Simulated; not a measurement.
Reaction (formal exchange of groups at a B–N bond): `B[N](C)[GeH3]` + `O=CO` → `BC(=O)O` + `C[NH][GeH3]`

Computed with an electronic-structure code on PBE0-D4/def2-TZVP structures; ΔE is electronic, products minus reactants. CCSD(T)/CBS is the MP2 limit (def2-TZVPP, def2-QZVPP) plus CCSD(T) − MP2 in def2-TZVPP, frozen cores. This one scheme is used for every species. Functionals use def2-TZVPP. For Ge outer-core shells are correlated without core-valence functions, which leaves a few kJ/mol of doubt a bond. Scalar relativity is left out up to krypton. Each species was taken in one conformer, which may not be the lowest.

(1) Is it downhill or uphill in electronic energy at CCSD(T)/CBS, and by how much? (An estimate is asked.)

(2) What do these levels give: PBE-D4, B97M-V, r2SCANh-D4, PBE0, HF/def2-TZVPP, SCS-MP2/def2-QZVPP? (Best estimate.)

(3) What do rigid-rotor, harmonic-oscillator terms from PBE0-D4/def2-TZVP frequencies (298.15 K, 1 bar) make of the CCSD(T)/CBS value? (Best estimate.)

Largest T1 diagnostic among the species: 0.019.

## Answers

(1) Computed: Uphill: ΔE = +156.2 kJ/mol.

(2) The program gave: PBE-D4 149.8, B97M-V 150.3, r2SCANh-D4 152.1, PBE0 150.7, HF/def2-TZVPP 145.7, SCS-MP2/def2-QZVPP 159.3 kJ/mol.

(3) Computed: ΔZPE = -5.4 kJ/mol, ΔH = +152.1 kJ/mol, ΔS = 13 J/(mol·K), ΔG = +148.3 kJ/mol.

Leaving LDA and LC-ωPBE aside and taking each functional with its dispersion term where it has one, the values, not all of them listed here, spread over 9.5 kJ/mol, from revPBE-D4 to PBE-QIDH. LDA lies +12.4 kJ/mol from PBE without D4. At CCSD(T), def2-SVP lies +15.3 kJ/mol from the extrapolated value and def2-TZVPP +4.3 kJ/mol.

Wall-clock times of runs on species here (5 to 12 atoms): LC-wPBE/def2-TZVPP single point (3 runs), 1.6 to 4 s each on 2 threads; CCSD(T)/def2-SVP single point (4 runs), 1.2 to 11 s each on 2 threads; MP2/def2-QZVPP single point (3 runs), 4 to 35 s each on 2 threads, plus one NVIDIA H100 GPU for one of the runs; CCSD(T)/def2-QZVPP single point, 8 min on 2 threads. They ran on various AMD EPYC and Arm Neoverse processors (where recorded). Some hosts and some GPUs were shared, so the times are rough. The program was a development build.
